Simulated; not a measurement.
Results of a calculation; reference values are marked as such.
Rn V, 82 electrons, occupied as [Hg] 6p2. Level of theory: Dirac Kohn-Sham, PBEsol, spin-unpolarised, spherical densities, finite nucleus; open shells are shared between the two j in proportion to 2j + 1; Fermi nuclear charge, rms radius 5.6915 fm (a radial shooting solver on a logarithmic mesh with Libxc functionals).

Normalised radial functions P(r) = r R(r) (large component), r in bohr:

| r | 5p1/2 | 6s1/2 | 7s1/2 |
|---|---|---|---|
| 0.001743 | 0.0286 | 0.0702 | 0.0363 |
| 0.002029 | 0.0335 | 0.0766 | 0.0396 |
| 0.002381 | 0.0397 | 0.0834 | 0.0432 |
| 0.002772 | 0.0468 | 0.0899 | 0.0465 |
| 0.003253 | 0.0558 | 0.0964 | 0.0499 |
| 0.003786 | 0.0660 | 0.1019 | 0.0527 |
| 0.004443 | 0.0790 | 0.1066 | 0.0552 |
| 0.005173 | 0.0937 | 0.1096 | 0.0567 |
| 0.00607 | 0.1120 | 0.1104 | 0.0571 |
| 0.007067 | 0.1326 | 0.1082 | 0.0560 |
| 0.008293 | 0.1577 | 0.1020 | 0.0528 |
| 0.009655 | 0.1850 | 0.0916 | 0.0474 |
| 0.01133 | 0.2170 | 0.0750 | 0.0388 |
| 0.01319 | 0.2500 | 0.0534 | 0.0276 |
| 0.01548 | 0.2859 | 0.0242 | 0.0125 |
| 0.01802 | 0.3187 | -0.0092 | -0.0048 |
| 0.02115 | 0.3483 | -0.0486 | -0.0252 |
| 0.02462 | 0.3668 | -0.0876 | -0.0453 |
| 0.02889 | 0.3695 | -0.1258 | -0.0651 |
| 0.03363 | 0.3492 | -0.1540 | -0.0797 |
| 0.03947 | 0.2962 | -0.1679 | -0.0868 |
| 0.04594 | 0.2104 | -0.1596 | -0.0825 |
| 0.05392 | 0.0818 | -0.1230 | -0.0636 |
| 0.06277 | -0.0705 | -0.0609 | -0.0314 |
| 0.07366 | -0.2448 | 0.0272 | 0.0143 |
| 0.08575 | -0.3961 | 0.1187 | 0.0616 |
| 0.1006 | -0.5009 | 0.1999 | 0.1035 |
| 0.1171 | -0.5099 | 0.2371 | 0.1226 |
| 0.1375 | -0.3945 | 0.2106 | 0.1086 |
| 0.16 | -0.1647 | 0.1158 | 0.0591 |
| 0.1878 | 0.1635 | -0.0402 | -0.0218 |
| 0.2186 | 0.4797 | -0.1993 | -0.1040 |
| 0.2566 | 0.7085 | -0.3155 | -0.1633 |
| 0.2987 | 0.7349 | -0.3231 | -0.1655 |
| 0.3505 | 0.5155 | -0.1982 | -0.0985 |
| 0.4081 | 0.1032 | 0.0209 | 0.0166 |
| 0.4789 | -0.4363 | 0.2799 | 0.1500 |
| 0.5575 | -0.9114 | 0.4578 | 0.2371 |
| 0.6542 | -1.2408 | 0.4882 | 0.2415 |
| 0.7616 | -1.3280 | 0.3371 | 0.1482 |
| 0.8938 | -1.1970 | 0.0237 | -0.0281 |
| 1.04 | -0.9370 | -0.3358 | -0.2145 |
| 1.221 | -0.6249 | -0.6708 | -0.3582 |
| 1.421 | -0.3690 | -0.8678 | -0.3885 |
| 1.668 | -0.1810 | -0.9110 | -0.2817 |
| 1.942 | -0.0780 | -0.8119 | -0.0649 |
| 2.279 | -0.0265 | -0.6155 | 0.2238 |
| 2.653 | -0.0077 | -0.4070 | 0.4739 |
| 3.113 | -0.0016 | -0.2226 | 0.6327 |
| 3.624 | -0.0003 | -0.1055 | 0.6493 |
| 4.253 | 0.0000 | -0.0391 | 0.5401 |
| 4.951 | 0.0000 | -0.0121 | 0.3730 |
| 5.811 | 0.0000 | -0.0027 | 0.2045 |
| 6.764 | 0.0000 | -0.0005 | 0.0933 |
| 7.938 | 0.0000 | -0.0001 | 0.0318 |
| 9.241 | 0.0000 | 0.0000 | 0.0088 |
| 10.84 | 0.0000 | 0.0000 | 0.0016 |

5p1/2: eigenvalue -195.34 eV, 3 radial nodes at r = 0.0587, 0.174, 0.421 bohr, <r> = 0.810 bohr, 90 % of the charge inside 1.16 bohr. 6s1/2: eigenvalue -61.876 eV, 5 radial nodes at r = 0.0173, 0.0703, 0.181, 0.403, 0.903 bohr, <r> = 1.74 bohr, 90 % of the charge inside 2.47 bohr. 7s1/2 (empty): eigenvalue -25.383 eV, 6 radial nodes at r = 0.0173, 0.0703, 0.180, 0.400, 0.874, 2.02 bohr, <r> = 3.54 bohr, 90 % of the charge inside 4.93 bohr.

Timing: the run behind this took 0.14 s of wall time on one thread (processor not recorded).
